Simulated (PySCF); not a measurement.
Job file and geometry (Å, from GFN2-xTB) of an NMR shielding run on `C1(N[SiH2]BC)CC1`, C₄H₁₂BNSi, GIAO PBE0/pcSseg-1 NMR shielding, non-relativistic, gas phase (PySCF); density fitting, a coarse starting grid and PySCF grid level 2 are the driver's defaults:

```
$ OMP_NUM_THREADS=1 python probes_run.py task.json out

{"job": {"kind": "nmr", "xc": "PBE0", "basis": "pcSseg-1"}, "charge": 0, "multiplicity": 1}
C      3.859818    -0.089711     0.084829
B      2.390984    -0.582557    -0.157987
Si     0.892370     0.441967     0.566445
N     -0.592994    -0.356992     0.189048
C     -1.865263     0.119138     0.597693
C     -2.873623     0.631280    -0.392543
C     -3.105170    -0.673307     0.322674
H      3.978295     0.608166     0.910791
H      4.175192     0.440484    -0.817680
H      4.579392    -0.897312     0.214231
H      2.259299    -1.547044    -0.816681
H      0.852111     0.560427     2.040886
H      0.872746     1.862740     0.122991
H     -0.654074    -0.914496    -0.649193
H     -1.796800     0.636869     1.545000
H     -3.480888     1.481704    -0.125204
H     -2.619438     0.589363    -1.441138
H     -3.873076    -0.718059     1.079640
H     -3.008685    -1.583410    -0.250937
```

Question: What does the program print?

Answer: 
```
coarse grid: 15560 points
cycle   1  E = -528.1344411754  dE =  7.056e-01  |g| = 4.962e-01  |ddm| = 3.790e+00
cycle   2  E = -528.1118809916  dE =  2.256e-02  |g| = 5.977e-01  |ddm| = 1.057e+00
cycle   3  E = -528.1960195742  dE = -8.414e-02  |g| = 7.747e-02  |ddm| = 6.512e-01
cycle   4  E = -528.1971575699  dE = -1.138e-03  |g| = 3.199e-02  |ddm| = 1.022e-01
cycle   5  E = -528.1973906796  dE = -2.331e-04  |g| = 6.063e-03  |ddm| = 3.264e-02
cycle   6  E = -528.1973994152  dE = -8.736e-06  |g| = 1.457e-03  |ddm| = 8.223e-03
final grid: 143424 points
cycle   7  E = -528.2342575497  dE = -3.944e-05  |g| = 8.908e-03  |ddm| = 2.889e-02
cycle   8  E = -528.2342481294  dE =  9.420e-06  |g| = 1.100e-02  |ddm| = 1.874e-02
cycle   9  E = -528.2342777537  dE = -2.962e-05  |g| = 7.836e-04  |ddm| = 1.050e-02
cycle  10  E = -528.2342778860  dE = -1.323e-07  |g| = 2.803e-04  |ddm| = 9.973e-04
cycle  11  E = -528.2342779027  dE = -1.669e-08  |g| = 5.649e-05  |ddm| = 2.919e-04
cycle  12  E = -528.2342779035  dE = -8.254e-10  |g| = 1.608e-05  |ddm| = 7.881e-05
converged SCF energy = -528.2342779035

GIAO shielding tensors (ppm)
atom      isotropic    diamagn.    paramagn.     s11        s22        s33       span
  0 C      164.312     251.333     -87.022    124.884    169.166    198.884     74.000
  1 B      -15.208     199.018    -214.226   -124.645    -55.304    134.324    258.969
  2 Si     403.501     883.094    -479.593    342.852    363.413    504.237    161.385
  3 N      236.096     325.287     -89.191    178.996    225.050    304.244    125.248
  4 C      154.627     237.096     -82.468    116.526    138.307    209.049     92.524
  5 C      176.911     254.250     -77.338    141.681    173.119    215.934     74.252
  6 C      178.288     256.798     -78.509    145.574    174.225    215.065     69.491
  7 H       29.573      30.280      -0.707     26.225     29.783     32.710      6.485
  8 H       30.988      28.593       2.395     26.602     29.487     36.876     10.275
  9 H       29.728      27.392       2.337     26.162     28.063     34.960      8.798
 10 H       21.531      32.791     -11.260     10.017     26.804     27.771     17.754
 11 H       26.565      30.970      -4.405     22.418     26.173     31.104      8.686
 12 H       26.420      31.192      -4.772     22.073     25.664     31.523      9.450
 13 H       32.592      36.787      -4.194     23.019     32.366     42.391     19.372
 14 H       29.644      29.954      -0.310     22.964     28.946     37.022     14.058
 15 H       31.112      30.381       0.731     25.570     26.746     41.021     15.451
 16 H       31.787      31.916      -0.129     26.852     29.332     39.177     12.324
 17 H       31.108      30.030       1.078     25.180     26.950     41.194     16.015
 18 H       31.588      31.712      -0.125     26.314     29.208     39.241     12.927
```

Size and cost of the density-fitted run: 186 basis functions, 54 s wall time on 1 thread of an Intel Xeon, shared host; peak memory 0.84 GiB.
